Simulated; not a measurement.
Program: an electronic-structure code. Geometries: PBE0-D4/def2-TZVP. ΔE: electronic, gas phase. CBS: MP2 limit from def2 TZ/QZ plus the TZ coupled-cluster correction, frozen cores. Functionals use def2-TZVPP. B3LYP here is the variant with VWN-RPA as its local correlation; programs differ in this. For Br, Ga, Se outer-core shells are correlated without core-valence functions, which leaves a few kJ/mol of doubt a bond. Scalar relativity is left out up to krypton. One conformer a species, not always the lowest. Close contacts that the SMILES don't draw, and that count in the energies: Ga···O 2.10 Å in `[CH3][Al]([OH])[Se][GaH2]`.

Consider the ligand exchange at the Al–Br bond: `[CH3][Al]([OH])[Br]` + `[GaH2][SeH]` → `[CH3][Al]([OH])[Se][GaH2]` + HBr.

```csv
level,ΔE (kJ/mol),difference from CCSD(T)/CBS
BLYP-D4,24.8,13.5
B3LYP-D4,20.8,9.5
BHLYP-D4,15.7,4.4
PBE-QIDH,8.7,-2.6
r2SCAN0,12.9,1.6
CCSD/def2-SVP,4.5,-6.8
CCSD(T)/def2-SVP,1.2,-10.1
HF/def2-TZVPP,33.3,22.0
HF/CBS(def2),34.6,23.3
MP2/CBS(def2),10.0,-1.3
CCSD(T)/CBS,11.3,0
```

Largest T1 diagnostic among the species: 0.012.

At CCSD(T), def2-SVP lies −10.1 kJ/mol from the extrapolated value and def2-TZVPP −3.2 kJ/mol. From PBE to PBE0 (25 % exact exchange), in def2-TZVPP and without D4, ΔE moves by −4.4 kJ/mol. Leaving LDA and LC-ωPBE aside and taking each functional with its dispersion term where it has one, the values spread over 16.1 kJ/mol, from PBE-QIDH to BLYP-D4. LDA lies −20.0 kJ/mol from PBE without D4.

CCSD(T)/CBS has its own doubt, a few kJ/mol and more with outer-core shells, so smaller differences from it don't rank the levels.

Wall times of runs on species here (2 to 11 atoms): BLYP-D4/def2-TZVPP single point (4 runs), 0.44 to 7 s each on 2 to 4 threads, plus one NVIDIA H100 GPU for one of the runs; PBE0-D4/def2-TZVP vibrational analysis (4 runs), 3.5 s to 3.2 min each on 2 to 4 threads, plus one NVIDIA H100 GPU for one of the runs. They ran on AMD EPYC 7R13 or Arm Neoverse V2 (where recorded). Some hosts and some GPUs were shared, and the program was a development build.
